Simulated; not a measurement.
One change: `COC(OC)OC` becomes `COC(F)OC`.

PBE0-D4/def2-TZVP geometries, multiplicity 1. Each molecule was computed in one conformer, which needn't be the lowest.

```json
{"property": "LUMO energy (B3LYP/def2-TZVPP) / eV", "`COC(OC)OC`": "1.05"}
{"property": "HOMO–LUMO gap (ωB97M-V/def2-TZVPP) / eV", "`COC(OC)OC`": "13.10"}
{"property": "HOMO energy (PBE0/def2-TZVPP) / eV", "`COC(OC)OC`": "-7.83"}
{"property": "size of the dipole moment (ωB97M-V/def2-TZVPP) / D", "`COC(OC)OC`": "1.26"}
{"property": "HOMO–LUMO gap (PBE0/def2-TZVPP) / eV", "`COC(OC)OC`": "9.23"}
{"property": "HOMO energy (ωB97M-V/def2-TZVPP) / eV", "`COC(OC)OC`": "-10.27"}
```

(1) What does the change do to each property? (An estimate is asked.)

Results:

(1) The program gave:
| property | `COC(F)OC` | shift |
| --- | --- | --- |
| LUMO energy (B3LYP/def2-TZVPP) / eV | 0.97 | -0.08 |
| HOMO–LUMO gap (ωB97M-V/def2-TZVPP) / eV | 13.53 | 0.43 |
| HOMO energy (PBE0/def2-TZVPP) / eV | -8.30 | -0.47 |
| size of the dipole moment (ωB97M-V/def2-TZVPP) / D | 2.92 | 1.66 |
| HOMO–LUMO gap (PBE0/def2-TZVPP) / eV | 9.63 | 0.40 |
| HOMO energy (ωB97M-V/def2-TZVPP) / eV | -10.73 | -0.46 |

With PBE0 the HOMO falls by 0.47 eV and the LUMO falls by 0.07 eV, so the gap widens by about 0.40 eV. PBE moves the HOMO by -0.48 eV and ωB97M-V by -0.46 eV. Dipoles are sizes alone; their direction can turn.

B3LYP here is the variant with VWN-RPA as its local correlation; programs differ in this.

Positive LUMOs are unbound, so they and the gaps depend on the basis.

Wall times of runs on species here (13 to 17 atoms): PBE0-D4/def2-TZVPP single point (2 runs), 3.4 to 3.8 s each; B97M-V/def2-TZVPP single point, 7 s; wB97M-V/def2-TZVPP single point (2 runs), 6.5 to 8 s each; PBE0-D4/def2-TZVP relaxation (2 runs), 18 to 29 s each. They ran on one NVIDIA H100 GPU, with 2 threads of AMD EPYC 7R13. The hosts and some GPUs were shared, so the times are rough. The program was a development build.
